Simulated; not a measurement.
Ionisation ladder of radium, from Ra XXIII to Ra XXX. Each ion is in the ground configuration listed by NIST, and IE = E(next ion) - E(this ion). All-electron calculation, Dirac Kohn-Sham, PBE, spin-unpolarised, spherical densities, finite nucleus; open shells fill j = l - 1/2 first; Fermi nuclear charge, rms radius 5.7211 fm. Program: a radial shooting solver on a logarithmic mesh with Libxc functionals.

| species | configuration | IE, Delta-SCF (eV) | -e(HOMO) (eV) | HOMO | <r> HOMO (bohr) | IE, NIST (eV) | kind | error (eV) |
|---|---|---|---|---|---|---|---|---|
| Ra XXIII | [Kr] 4d10 4f14 5s2 5p4 | 610.96 | 596.14 | 5p3/2 | 0.764 | 630 | theory | -19.0 |
| Ra XXIV | [Kr] 4d10 4f14 5s2 5p3 | 640.77 | 625.82 | 5p3/2 | 0.757 | 660 | theory | -19.2 |
| Ra XXV | [Kr] 4d10 4f14 5s2 5p2 | 723.87 | 707.63 | 5p1/2 | 0.698 | 740 | theory | -16.1 |
| Ra XXVI | [Kr] 4d10 4f14 5s2 5p1 | 756.53 | 740.15 | 5p1/2 | 0.692 | 770 | theory | -13.5 |
| Ra XXVII | [Kr] 4d10 4f14 5s2 | 848.62 | 831.69 | 5s1/2 | 0.670 | 860 | theory | -11.4 |
| Ra XXVIII | [Kr] 4d10 4f14 5s1 | 882.70 | 865.61 | 5s1/2 | 0.666 | 900 | theory | -17.3 |
| Ra XXIX | [Kr] 4d10 4f14 | 1022.7 | 994.19 | 4f7/2 | 0.371 | 970 | theory | +52.7 |
| Ra XXX | [Kr] 4d10 4f13 | 1080.4 | 1051.4 | 4f7/2 | 0.367 | 1040 | theory | +40.4 |

Reference values: NIST Atomic Spectra Database (exp. = measured, semi-emp. = semi-empirical, theory = theoretical value adopted there). The ionisation energy per charge of the ion left behind rises most, in proportion, at Ra XXIX ([Kr] 4d10 4f14), from 31.525 to 35.265 eV. Spin polarisation and multiplet splitting are left out, so open shells lie too high by an amount that depends on their filling.

Beside tabulated values, note that spin-unpolarised runs miss the spin-polarisation part of the exchange energy of open shells.

Run times: 9 timed runs behind this took 0.12 to 3.6 s of wall time each (median 0.13 s), on one thread (processor not recorded).
